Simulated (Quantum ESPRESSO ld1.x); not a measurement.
Species: the neptunium ion Np24+. Configuration: [Xe] 4f14 5d1 (the NIST ground configuration). Method: scalar-relativistic Kohn-Sham, relativistic LDA (MacDonald-Vosko exchange, VWN5 correlation), spin-unpolarised, spherical densities, point nucleus; computed with ld1.x of Quantum ESPRESSO 7.5.

Unscreened Slater integrals over Kohn-Sham orbitals (hartree).

F0(5d,5d): 1.2039
F2(5d,5d): 0.64107
F4(5d,5d): 0.44390
F0(5d,5p): 1.2540
F2(5d,5p): 0.66533
G1(5d,5p): 0.83731
G3(5d,5p): 0.53445
F0(5d,5s): 1.2997
G2(5d,5s): 0.60958
F0(5d,4f): 1.4998
F2(5d,4f): 0.45240
F4(5d,4f): 0.22976
G1(5d,4f): 0.13192
G3(5d,4f): 0.14133
G5(5d,4f): 0.11935
F0(5d,4d): 1.4948
F2(5d,4d): 0.46140
F4(5d,4d): 0.23259
G0(5d,4d): 0.11306
G2(5d,4d): 0.14125
G4(5d,4d): 0.12107
F0(5p,5p): 1.3141
F2(5p,5p): 0.70993
F0(5p,5s): 1.3699
G1(5p,5s): 0.91311
F0(5p,4f): 1.6057
F2(5p,4f): 0.52502
G2(5p,4f): 0.16208
G4(5p,4f): 0.15119
F0(5p,4d): 1.6001
F2(5p,4d): 0.53662
G1(5p,4d): 0.15079
G3(5p,4d): 0.15376
F0(5s,5s): 1.4378
F0(5s,4f): 1.7255
G3(5s,4f): 0.20195
F0(5s,4d): 1.7189
G2(5s,4d): 0.20319
F0(4f,4f): 2.6635
F2(4f,4f): 1.3823
F4(4f,4f): 0.89466
F6(4f,4f): 0.65212
F0(4f,4d): 2.5982
F2(4f,4d): 1.2940
F4(4f,4d): 0.83927
G1(4f,4d): 1.4057
G3(4f,4d): 0.93973
G5(4f,4d): 0.68136
F0(4d,4d): 2.5735
F2(4d,4d): 1.3121
F4(4d,4d): 0.88660

Derived for the open shells (J is the average intra-shell exchange parameter used in DFT+U). 5d: Racah B = F2/49 - 5 F4/441 = 0.008050 hartree, C = 35 F4/441 = 0.03523 hartree, C/B = 4.38, F4/F2 = 0.692, J = (F2 + F4)/14 = 0.07750 hartree.

Time and hardware: the run behind this took 1.5 s (wall time) on one thread (processor not recorded).
